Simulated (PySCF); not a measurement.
Correlation energy of Hg³⁺ (mercury, charge +3)

[Xe] 4f14 5d9, 2D determinant. Calculation: PySCF 2.14, in x2c-TZVPPall with one added diffuse shell each of s, p, d, f type (12s8p8d4f1g, 113 functions); the spin-free X2C one-electron Hamiltonian (Gaussian nucleus). Frozen: [Xe] 4f14; 9 electrons correlated.

```json
{"level": "CCSD", "correlation energy (mhartree)": "-235.63"}
{"level": "(T)", "correlation energy (mhartree)": "-5.53"}
{"level": "CCSD(T)", "correlation energy (mhartree)": "-241.16"}
```

Diagnostics: T1 = 0.0025, D1 = 0.0072, largest double amplitude 0.025.

Is a single reference adequate?

Yes, within this model without spin-orbit coupling: T1 lies below 0.03 and no double amplitude reaches 0.07.
